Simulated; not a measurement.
Program: an electronic-structure code.

The input (input.yaml):

```yaml
crystal:
  lattice:
    - [0.0, 5.43, 5.43]
    - [5.43, 0.0, 5.43]
    - [5.43, 5.43, 0.0]
  atoms:
    - { symbol: Si, position: [-0.00954727, -0.02729047, -0.02235783] }
    - { symbol: Si, position: [0.09342644, 0.13526591, 0.11387768] }
    - { symbol: Si, position: [-0.00429643, 0.01831195, 0.46829236] }
    - { symbol: Si, position: [0.15435643, 0.10044975, 0.59820144] }
    - { symbol: Si, position: [0.00116649, 0.54535829, -0.02000811] }
    - { symbol: Si, position: [0.11995559, 0.61305021, 0.15323851] }
    - { symbol: Si, position: [0.00633612, 0.47224936, 0.5618182] }
    - { symbol: Si, position: [0.13701149, 0.65715157, 0.59524229] }
    - { symbol: Si, position: [0.46166859, 0.02905403, -0.01748946] }
    - { symbol: Si, position: [0.61435807, 0.1072334, 0.12335259] }
    - { symbol: Si, position: [0.51532067, -0.03476996, 0.51977126] }
    - { symbol: Si, position: [0.61965948, 0.13681381, 0.60473434] }
    - { symbol: Si, position: [0.50511911, 0.48098161, 0.00803727] }
    - { symbol: Si, position: [0.61924535, 0.63079711, 0.13233161] }
    - { symbol: Si, position: [0.52108473, 0.50530563, 0.49411593] }
    - { symbol: Si, position: [0.63035923, 0.60304872, 0.64630703] }
    - { symbol: B, position: [0.85383961, 0.39358043, 0.91596653], spin: 1.0 }
magnetization:
  spin_polarized: true
basis:
  ecutwfc: 420.0
kpoints:
  mp_grid: { grid: [2, 2, 2] }
hamiltonian:
  xc: pbe
  dispersion: d3bj
  pseudopotentials: { kind: paw, paw: { folder: soft_1 } }
scf:
  occupations: { method: fermi_dirac, width: 0.05 }
  lower_state_search: "off"
  max_iter: 58
md:
  timestep: 1
  n_steps: 25
  ensemble: nve
  temperature: 30000.0
  initial_velocities: maxwell_boltzmann
  seed: 252983
```

Run as:

```bash
$ dft run input.yaml --threads 1 --pin off --max-ram 3072MiB --backend cpu --events-out ev --progress --plain --runs-dir out
```

Problem. What happens when this is run, and what is wrong with the input?

Solution. The starting temperature is far beyond what bonds survive. The program accepted the input, but its numbers aren't properties of this system. The calculation hadn't finished when its time ran out.

```
WARN: the starting moments were not kept: the SCF closed with an absolute magnetisation of 1.1e-5 μB, where they sum to 1 μB in size (1 site). That is at most 0.1 of that sum. Measured as dr2_m measures the in/out step, that magnetisation stands 3.1e-12 eV from none, at or under the dr2_threshold …
WARN: dispersion: an atom stands within reach of a switch of its C6 between two reference coordination numbers of its element: through that C6 alone, e_disp changes by 0.025 eV or more while the distances to its neighbours run over a stretch of 0.05 Å that contains this geometry (sites counted from …
md step     0: t =     0.00 fs  T = 30000.0 K  F+E_penalty+E_count = -10328.20240065 eV  E_kin = 62.044799 eV  conserved = -10266.15760116 eV  (15 SCF iters)
[... lines left out ...]
Error: SIGTERM received: cancelled by the caller after 1 completed SCF iterations
```

The PBE-D3(BJ) dynamics run behind this (17 atoms in its input) was stopped at its time limit after 4.1 min of wall time on one thread of Arm Neoverse V1, with a peak memory of 0.63 GiB. The host was shared, so the time is rough. The program was a development build.
